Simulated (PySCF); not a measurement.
From one molecule to another.

First species: C5H6F3OP.
InChI=1S/C5H6F3OP/c1-3-10(2,9)5(8)4(6)7/h3H,1H2,2H3/t10-/m0/s1

Second species: C5H11PSSi.
SMILES: `C=CC[P@@]1(=S)C[C@@H]1[SiH3]`

Levels: PBE0/pcSseg-1 for dipole moment, HOMO energy, LUMO energy and HOMO–LUMO gap; GFN2-xTB for rotational constant A and rotational constant C. Geometries: GFN2-xTB. All species are isolated and taken at one optimised geometry, non-relativistic unless stated. Electronic properties by PySCF.

The conformers computed, where there is a choice (atom-mapped SMILES and torsion angles):
- `[CH2:1]=[CH:2][P@:3]([CH3:4])(=[O:5])[C:6]([F:7])=[C:8]([F:9])[F:10]`: C1–C2–P3–C4 132°, C2–P3–C6–F7 -119°
- `[CH2:1]=[CH:2][CH2:3][P@@:4]1(=[S:5])[CH2:6][C@@H:7]1[SiH3:8]`: C1–C2–C3–P4 -96°, C2–C3–P4–S5 -175°

```
             property   column X   column Y
        dipole moment     3.66 D     4.55 D
          HOMO energy   -7.64 eV   -6.31 eV
          LUMO energy   -1.01 eV   -0.77 eV
        HOMO–LUMO gap    6.63 eV    5.54 eV
rotational constant A  1.508 GHz  1.381 GHz
rotational constant C  0.714 GHz  0.645 GHz
```

(1) Which column belongs to which species?

(2) How does each property change from the first species to the second?

## Answers

(1) Column X is the first species and column Y the second. The first has 16 atoms and 86 electrons, the second 19 and 86.

(2) dipole moment +0.89 D; HOMO energy +1.33 eV; LUMO energy +0.24 eV; HOMO–LUMO gap -1.09 eV; rotational constant A -0.127 GHz; rotational constant C -0.069 GHz.

On the first: A dipole of 3.66 D is allowed in C1, and pure rotational transitions are dipole-allowed. The dipole matches unit charges of opposite sign 0.76 Å apart (1 e·Å = 4.8032 D).

On the second: The dipole matches unit charges of opposite sign 0.95 Å apart (1 e·Å = 4.8032 D). A dipole of 4.55 D is allowed in C1, and pure rotational transitions are dipole-allowed.

Of two timed runs behind this (PBE0/pcSseg-1 NMR shielding; inputs of 16 to 19 atoms), the shorter needed 43 s of wall time and the longer 47 s, on one thread of Arm Neoverse V1 (where recorded). Some hosts were shared with other jobs.
